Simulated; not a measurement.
The numbers below are computed, except where a source is named.
The barium ion Ba3+, configuration [Kr] 4d10 5s2 5p5 (the NIST ground configuration). Code: a radial shooting solver on a logarithmic mesh with Libxc functionals. Model: scalar-relativistic Kohn-Sham, PBEsol, spin-polarised, spherical densities, finite nucleus; open shells are filled with parallel spins first (spin-orbit coupling, left out, can overturn this in heavy ions); Fermi nuclear charge, rms radius 4.8378 fm.

Unscreened Slater integrals over Kohn-Sham orbitals (cm^-1). They are taken over the spin-up orbitals. Empty in this configuration: 4f.

| integral | value |
|---|---|
| F0(5p,5p) | 107980 |
| F2(5p,5p) | 58732 |
| F0(5p,5s) | 114610 |
| G1(5p,5s) | 77253 |
| F0(5p,4d) | 134040 |
| F2(5p,4d) | 39212 |
| G1(5p,4d) | 11590 |
| G3(5p,4d) | 11176 |
| F0(5p,4f) | 121790 |
| F2(5p,4f) | 49618 |
| G2(5p,4f) | 32939 |
| G4(5p,4f) | 24257 |
| F0(5s,5s) | 123100 |
| F0(5s,4d) | 149820 |
| G2(5s,4d) | 17440 |
| F0(5s,4f) | 133450 |
| G3(5s,4f) | 34038 |
| F0(4d,4d) | 247350 |
| F2(4d,4d) | 125810 |
| F4(4d,4d) | 83968 |
| F0(4d,4f) | 191330 |
| F2(4d,4f) | 86096 |
| F4(4d,4f) | 53685 |
| G1(4d,4f) | 100900 |
| G3(4d,4f) | 61906 |
| G5(4d,4f) | 43377 |
| F0(4f,4f) | 158220 |
| F2(4f,4f) | 71742 |
| F4(4f,4f) | 44318 |
| F6(4f,4f) | 31686 |

Derived for the open shells (J is the average intra-shell exchange parameter used in DFT+U). 5p: J = F2/5 = 11750 cm^-1.

The run behind this took 0.23 s of wall time on one thread (processor not recorded).
